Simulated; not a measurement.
The numbers below are computed, except where a source is named.
Ionisation ladder of ruthenium, from Ru I to Ru XXII. Each ion is in the ground configuration listed by NIST, and IE = E(next ion) - E(this ion). Level of theory: scalar-relativistic Kohn-Sham, PBE, spin-polarised, spherical densities, finite nucleus; open shells are filled with parallel spins first (spin-orbit coupling, left out, can overturn this in heavy ions); Fermi nuclear charge, rms radius 4.4809 fm (a radial shooting solver on a logarithmic mesh with Libxc functionals).

species       configuration  E (hartree)  IE, Delta-SCF (eV)  -e(HOMO) (eV)     HOMO  <r> HOMO (bohr)  IE, NIST (eV)       kind  error (eV)
Ru I           [Kr] 4d7 5s1  -4530.74963               7.778          3.839  4d down             1.73          7.361       exp.      +0.417
Ru II              [Kr] 4d7  -4530.46380              16.717         11.383  4d down             1.67           16.8  semi-emp.      -0.043
Ru III             [Kr] 4d6  -4529.84944              28.429         22.335  4d down             1.54         28.470  semi-emp.      -0.041
Ru IV              [Kr] 4d5  -4528.80471              46.028         38.901    4d up             1.43             45     theory      +1.028
Ru V               [Kr] 4d4  -4527.11320              60.994         53.347    4d up             1.36             59     theory      +1.994
Ru VI              [Kr] 4d3  -4524.87173              76.907         68.811    4d up             1.31             76     theory      +0.907
Ru VII             [Kr] 4d2  -4522.04544              93.650         85.160    4d up             1.26             93     theory      +0.650
Ru VIII            [Kr] 4d1  -4518.60387              111.12         102.28    4d up             1.22            110     theory        +1.1
Ru IX                  [Kr]  -4514.52046              179.46         169.23       4p             1.03         178.41  semi-emp.        +1.1
Ru X      [Ar] 3d10 4s2 4p5  -4507.92537              200.17         189.83  4p down             1.01            198     theory        +2.2
Ru XI     [Ar] 3d10 4s2 4p4  -4500.56924              220.97         210.63  4p down            0.996            220     theory        +1.1
Ru XII    [Ar] 3d10 4s2 4p3  -4492.44859              248.78         237.69    4p up            0.977            245     theory        +3.8
Ru XIII   [Ar] 3d10 4s2 4p2  -4483.30602              271.19         260.03    4p up            0.962            271     theory        +0.2
Ru XIV    [Ar] 3d10 4s2 4p1  -4473.34014              293.58         282.47    4p up            0.947          295.9  semi-emp.        -2.3
Ru XV         [Ar] 3d10 4s2  -4462.55144              352.35         340.68       4s            0.893            348     theory        +4.3
Ru XVI        [Ar] 3d10 4s1  -4449.60291              379.10         367.18    4s up            0.881          376.3       exp.        +2.8
Ru XVII           [Ar] 3d10  -4435.67126              671.80         644.22       3d            0.373            670     theory        +1.8
Ru XVIII           [Ar] 3d9  -4410.98305              728.24         699.96  3d down            0.367            723     theory        +5.2
Ru XIX             [Ar] 3d8  -4384.22071              786.05         757.11  3d down            0.361            784     theory        +2.0
Ru XX              [Ar] 3d7  -4355.33400              845.13         815.58  3d down            0.355            845     theory        +0.1
Ru XXI             [Ar] 3d6  -4324.27611              905.36         875.27  3d down            0.349            905     theory        +0.4
Ru XXII            [Ar] 3d5  -4291.00472              985.14         953.38    3d up            0.341            981     theory        +4.1

Reference values: NIST Atomic Spectra Database (exp. = measured, semi-emp. = semi-empirical, theory = theoretical value adopted there). Errors are taken from the NIST values before rounding. The ionisation energy per charge of the ion left behind rises most, in proportion, at Ru XVII ([Ar] 3d10), from 23.694 to 39.518 eV. Against the entries that are not theoretical the mean signed error is +1.0 % and the largest +5.7 %. Open shells are spherical and high-spin; term and fine-structure splittings are not resolved.

Run times: 23 timed runs behind this took 0.13 to 0.21 s of wall time each (median 0.17 s), on one thread (processor not recorded).
